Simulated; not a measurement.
Reactions of C$_{2}$H$_{9}$FNOScSi (`C[N](C)[Sc]([F])[O][SiH3]`).

Gas-phase electronic energies from the program, PBE0-D4/def2-TZVP geometries. CBS: MP2 limit from def2 TZ/QZ plus the TZ coupled-cluster correction, frozen cores. This one scheme is used for every species. Functionals use def2-TZVPP. For Ge, Sc, V outer-core shells are correlated without core-valence functions, which leaves a few kJ/mol of doubt a bond. Scalar relativity is left out up to krypton. Each species was taken in one conformer, which may not be the lowest.

```json
{"reaction": "`C[N](C)[Sc]([F])[O][SiH3]` + silanol → `[F][Sc]([O][SiH3])[O][SiH3]` + dimethylamine", "PBE-D4 (eV)": "-0.82", "CCSD(T)/CBS(def2) (eV)": "-0.95"}
{"reaction": "`C[N](C)[Sc]([F])[O][SiH3]` + HCl → `[F][Sc]([Cl])[O][SiH3]` + dimethylamine", "PBE-D4 (eV)": "-1.05", "CCSD(T)/CBS(def2) (eV)": "-1.11"}
{"reaction": "`C[N](C)[Sc]([F])[O][SiH3]` + H–F → `[F][Sc]([F])[O][SiH3]` + dimethylamine", "PBE-D4 (eV)": "-1.18", "CCSD(T)/CBS(def2) (eV)": "-1.12"}
{"reaction": "`C[N](C)[Sc]([F])[O][SiH3]` + `[OH][Ge][F]` → `[F][Sc]([F])[O][SiH3]` + `C[N](C)[Ge][OH]`", "PBE-D4 (eV)": "-0.57", "CCSD(T)/CBS(def2) (eV)": "-0.58"}
{"reaction": "`C[N](C)[Sc]([F])[O][SiH3]` + `[NH]=[V]([NH2])([NH2])[Cl]` → `[F][Sc]([Cl])[O][SiH3]` + `C[N](C)[V](=[NH])([NH2])[NH2]`", "PBE-D4 (eV)": "-0.27", "CCSD(T)/CBS(def2) (eV)": "-0.41"}
```

Largest T1 diagnostic: 0.031, for `[NH]=[V]([NH2])([NH2])[Cl]`, so its coupled-cluster energy is less sure.

Wall times of runs on species here (2 to 18 atoms): PBE0-D4/def2-TZVPP single point (12 runs), 0.15 to 10 s each on 2 to 4 threads, plus one NVIDIA H100 GPU for 2 of the runs; PBE0-D4/def2-TZVP vibrational analysis (11 runs), 1.2 s to 3.4 min each on 2 to 4 threads, plus one NVIDIA H100 GPU for 3 of the runs. They ran on AMD EPYC 7R13 or Arm Neoverse V2 (where recorded). Some hosts and some GPUs were shared with other jobs. The program was a development build.
